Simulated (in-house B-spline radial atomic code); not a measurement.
Spin-orbit splittings of orbital energies (j = l + 1/2 less j = l - 1/2) and ratios of mean radii (lower j over upper j) along the 54-electron series, configuration [Kr] 4d10 4f8. Computed with a B-spline radial code for spherical atoms: Dirac-Hartree-Fock, average of the configuration, finite nuclei.

```json
{"ion": "Tm15+", "Z": "69", "splitting of 4p (eV)": "49.83", "radius ratio of 4p": "0.94847", "splitting of 3d (eV)": "45.592", "radius ratio of 3d": "0.97899", "splitting of 3p (eV)": "211.22", "radius ratio of 3p": "0.93915"}
{"ion": "Yb16+", "Z": "70", "splitting of 4p (eV)": "?", "radius ratio of 4p": "?", "splitting of 3d (eV)": "?", "radius ratio of 3d": "?", "splitting of 3p (eV)": "?", "radius ratio of 3p": "?"}
{"ion": "Lu17+", "Z": "71", "splitting of 4p (eV)": "58.636", "radius ratio of 4p": "0.94599", "splitting of 3d (eV)": "52.411", "radius ratio of 3d": "0.97773", "splitting of 3p (eV)": "243.06", "radius ratio of 3p": "0.93536"}
{"ion": "Hf18+", "Z": "72", "splitting of 4p (eV)": "63.5", "radius ratio of 4p": "0.9447", "splitting of 3d (eV)": "56.1", "radius ratio of 3d": "0.97708", "splitting of 3p (eV)": "260.4", "radius ratio of 3p": "0.93341"}
{"ion": "Ta19+", "Z": "73", "splitting of 4p (eV)": "68.691", "radius ratio of 4p": "0.94338", "splitting of 3d (eV)": "59.983", "radius ratio of 3d": "0.97643", "splitting of 3p (eV)": "278.75", "radius ratio of 3p": "0.93142"}
{"ion": "W20+", "Z": "74", "splitting of 4p (eV)": "74.226", "radius ratio of 4p": "0.94203", "splitting of 3d (eV)": "64.069", "radius ratio of 3d": "0.97576", "splitting of 3p (eV)": "298.15", "radius ratio of 3p": "0.92939"}
{"ion": "Re21+", "Z": "75", "splitting of 4p (eV)": "80.122", "radius ratio of 4p": "0.94064", "splitting of 3d (eV)": "68.364", "radius ratio of 3d": "0.97509", "splitting of 3p (eV)": "318.66", "radius ratio of 3p": "0.92732"}
{"ion": "Os22+", "Z": "76", "splitting of 4p (eV)": "86.397", "radius ratio of 4p": "0.93921", "splitting of 3d (eV)": "72.876", "radius ratio of 3d": "0.9744", "splitting of 3p (eV)": "340.32", "radius ratio of 3p": "0.92521"}
{"ion": "Ir23+", "Z": "77", "splitting of 4p (eV)": "93.071", "radius ratio of 4p": "0.93775", "splitting of 3d (eV)": "77.613", "radius ratio of 3d": "0.97371", "splitting of 3p (eV)": "363.2", "radius ratio of 3p": "0.92305"}
{"ion": "Pt24+", "Z": "78", "splitting of 4p (eV)": "100.16", "radius ratio of 4p": "0.93625", "splitting of 3d (eV)": "82.582", "radius ratio of 3d": "0.973", "splitting of 3p (eV)": "387.35", "radius ratio of 3p": "0.92085"}
{"ion": "Au25+", "Z": "79", "splitting of 4p (eV)": "107.69", "radius ratio of 4p": "0.93472", "splitting of 3d (eV)": "87.792", "radius ratio of 3d": "0.97229", "splitting of 3p (eV)": "412.84", "radius ratio of 3p": "0.91861"}
{"ion": "Hg26+", "Z": "80", "splitting of 4p (eV)": "115.68", "radius ratio of 4p": "0.93314", "splitting of 3d (eV)": "93.249", "radius ratio of 3d": "0.97156", "splitting of 3p (eV)": "439.72", "radius ratio of 3p": "0.91632"}
{"ion": "Tl27+", "Z": "81", "splitting of 4p (eV)": "124.15", "radius ratio of 4p": "0.93153", "splitting of 3d (eV)": "98.963", "radius ratio of 3d": "0.97083", "splitting of 3p (eV)": "468.07", "radius ratio of 3p": "0.91398"}
{"ion": "Pb28+", "Z": "82", "splitting of 4p (eV)": "133.13", "radius ratio of 4p": "0.92988", "splitting of 3d (eV)": "104.94", "radius ratio of 3d": "0.97008", "splitting of 3p (eV)": "497.95", "radius ratio of 3p": "0.9116"}
{"ion": "Bi29+", "Z": "83", "splitting of 4p (eV)": "142.64", "radius ratio of 4p": "0.92818", "splitting of 3d (eV)": "111.19", "radius ratio of 3d": "0.96933", "splitting of 3p (eV)": "529.43", "radius ratio of 3p": "0.90916"}
{"ion": "Po30+", "Z": "84", "splitting of 4p (eV)": "?", "radius ratio of 4p": "?", "splitting of 3d (eV)": "?", "radius ratio of 3d": "?", "splitting of 3p (eV)": "?", "radius ratio of 3p": "?"}
{"ion": "At31+", "Z": "85", "splitting of 4p (eV)": "163.36", "radius ratio of 4p": "0.92466", "splitting of 3d (eV)": "124.55", "radius ratio of 3d": "0.96778", "splitting of 3p (eV)": "597.54", "radius ratio of 3p": "0.90414"}
{"ion": "Rn32+", "Z": "86", "splitting of 4p (eV)": "?", "radius ratio of 4p": "?", "splitting of 3d (eV)": "?", "radius ratio of 3d": "?", "splitting of 3p (eV)": "?", "radius ratio of 3p": "?"}
{"ion": "Fr33+", "Z": "87", "splitting of 4p (eV)": "186.54", "radius ratio of 4p": "0.92097", "splitting of 3d (eV)": "139.11", "radius ratio of 3d": "0.9662", "splitting of 3p (eV)": "673.04", "radius ratio of 3p": "0.89891"}
```

**Question.** Fill in the row of Yb16+.

**Answer.** splitting of 4p (eV): 54.085; radius ratio of 4p: 0.94725; splitting of 3d (eV): 48.911; radius ratio of 3d: 0.97837; splitting of 3p (eV): 226.68; radius ratio of 3p: 0.93728.

**Question.** Fill in the row of Po30+.

**Answer.** splitting of 4p (eV): 152.71; radius ratio of 4p: 0.92644; splitting of 3d (eV): 117.73; radius ratio of 3d: 0.96856; splitting of 3p (eV): 562.6; radius ratio of 3p: 0.90668.

**Question.** Fill in the row of Rn32+.

**Answer.** splitting of 4p (eV): 174.63; radius ratio of 4p: 0.92284; splitting of 3d (eV): 131.68; radius ratio of 3d: 0.967; splitting of 3p (eV): 634.32; radius ratio of 3p: 0.90155.

**Question.** With what power of Z does the column «splitting of 3p (eV)» change over this range?

**Answer.** A fit of the logarithm of its size against log Z from Z = 69 to 87 has slope 5.00. An unscreened hydrogenic electron would give 4 at low Z; screening and relativity both raise the apparent power.

Timing: 19 timed runs behind this took 0.73 to 1.5 s of wall time each (median 1 s), on one thread (processor not recorded).
